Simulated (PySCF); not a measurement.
A survey of 19F NMR shifts

Method: coordinates at the GFN2-xTB level, shieldings: GIAO PBE0/pcSseg-1, in PySCF 2.14.0 with density-fitted response routines (one conformer, in vacuum, one averaged value for each set of equivalent atoms, non-relativistic Hamiltonian).

Shieldings were converted by a linear fit to measured shifts: 19F (scatter 6.0 ppm rms, 7.0 ppm with the 5 outliers that the fit left out vs CFCl3, solution or neat liquid, with a term for F on sp3 carbon). Occasional misses reach two or three times the rms, and more in compound classes unlike the fitted ones.

Question: Give the 19F shifts of `FC1=C[C@H]1C(F)(F)F`, `COC1(C(=O)F)CCCC1`, `FCC#CC(F)(F)F`.

Answer: 
```json
{"compound": "[F:1][C:2]1=[CH:3][C@H:4]1[C:5]([F:6])([F:7])[F:8]", "environment": "F6/7/8: fluorine of a CF3 group (×3)", "δ (ppm)": "-72.0"}
{"compound": "[F:1][C:2]1=[CH:3][C@H:4]1[C:5]([F:6])([F:7])[F:8]", "environment": "F1: vinylic fluorine", "δ (ppm)": "-138.5"}
{"compound": "COC1(C(=O)F)CCCC1", "environment": "fluorine bonded to C", "δ (ppm)": "20.7"}
{"compound": "[F:1][CH2:2][C:3]#[C:4][C:5]([F:6])([F:7])[F:8]", "environment": "F6/7/8: fluorine of a CF3 group (×3)", "δ (ppm)": "-51.4"}
{"compound": "[F:1][CH2:2][C:3]#[C:4][C:5]([F:6])([F:7])[F:8]", "environment": "F1: fluorine on an sp3 carbon", "δ (ppm)": "-225.1"}
```

Question: Match the shifts 18.0, -91.4, -177.6, -193.4, -214.5 ppm to `Cc1ncnnc1F`, `COC(C(=O)F)=C(C)C`, `C=C[C@H](CF)C(=O)OC`, `COC1=C[C@@H](F)COC1`, `CO[C@@H]1C[C@H](F)C[C@@H]2O[C@@H]21`.

Answer: 18.0: COC(C(=O)F)=C(C)C (fluorine bonded to C); -91.4: Cc1ncnnc1F (aryl fluorine); -177.6: CO[C@@H]1C[C@H](F)C[C@@H]2O[C@@H]21 (fluorine on an sp3 carbon); -193.4: COC1=C[C@@H](F)COC1 (fluorine on an sp3 carbon); -214.5: C=C[C@H](CF)C(=O)OC (fluorine on an sp3 carbon).

Cost: 8 timed runs behind this (PBE0/pcSseg-1 NMR shielding; inputs of 10 to 21 atoms) needed 21 to 95 s of wall time each (median 37 s), on one thread of various Arm Neoverse and Intel Xeon processors (where recorded). Some hosts were shared with other jobs, which can slow a run.
